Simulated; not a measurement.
`[F][AlH][CH2][GeH3]` + H₂O → `[OH][AlH][CH2][GeH3]` + H–F at 298.15 K and 1 bar (formal hydrolysis of the Al–F bond).

Program: an electronic-structure code. Geometries: PBE0-D4/def2-TZVP. ΔE: electronic, gas phase. CCSD(T)/CBS adds triple-zeta CCSD(T) − MP2 to the extrapolated MP2 energy (def2 sets, frozen cores). This one scheme is used for every species. For Ge outer-core shells are correlated without core-valence functions, which leaves a few kJ/mol of doubt a bond. Scalar relativity is left out up to krypton. Each species was taken in one conformer, which may not be the lowest.

```tsv
species	CCSD(T)/CBS energy (Eh)	H − E (kJ/mol)	S (J/(mol·K))
`[F][AlH][CH2][GeH3]`	-2459.65666	176.5	368.5
H₂O	-76.37941	66.4	188.7
`[OH][AlH][CH2][GeH3]`	-2435.62131	207.3	375.4
H–F	-100.39570	33.5	173.6
```

H − E and S are ideal-gas, rigid-rotor, harmonic terms from PBE0-D4/def2-TZVP, for one conformer and one mirror image of each species. 1 Eh = 2625.50 kJ/mol, R = 8.31446 J/(mol·K).

Problem. By hand: ΔE, ΔH, ΔS and ΔG.

Solution. ΔE = (-2435.62131) + (-100.39570) − (-2459.65666) − (-76.37941) = 0.01906 Eh = 50.0 kJ/mol. Δ(H − E) = 207.3 + 33.5 − 176.5 − 66.4 = -2.1, so ΔH = 47.9 kJ/mol. ΔS = 375.4 + 173.6 − 368.5 − 188.7 = -8.2 J/(mol·K). ΔG = 47.9 − 298.15 × (-8.2)/1000 = 50.3 kJ/mol.

Problem. By hand: the equilibrium constant, and the temperature at which ΔG would vanish if ΔH and ΔS stayed fixed.

Solution. log₁₀ K = −ΔG/(RT ln 10) = -8.8. ΔH and −TΔS have one sign here, so there is no such temperature.

The number of gas molecules stays the same, so ΔS is small and ΔH decides. A doubt of 5 kJ/mol in ΔE shifts log₁₀ K by 0.9 here. Other conformers and mirror images would add mixing entropy, several J/(mol·K) or more a flexible species. Modes under 60 cm⁻¹, often nearly free rotors, make the harmonic entropy too high. These are equilibria of isolated gas molecules and say nothing of rates. Largest T1 diagnostic: 0.012 (customary marks: 0.02 for closed shells, 0.045 for open ones).

ΔS is within the doubt of such terms, so its sign, and with it that verdict, could turn.

Wall-clock times of runs on species here (2 to 11 atoms): PBE0-D4/def2-TZVP relaxation (4 runs), 0.76 s to 2.3 min each; PBE0-D4/def2-TZVP vibrational analysis (4 runs), 0.8 s to 2.3 min each. They ran on 2 to 4 threads of Arm Neoverse V1 or Arm Neoverse V2 (where recorded). Some hosts were shared, and the program was a development build.
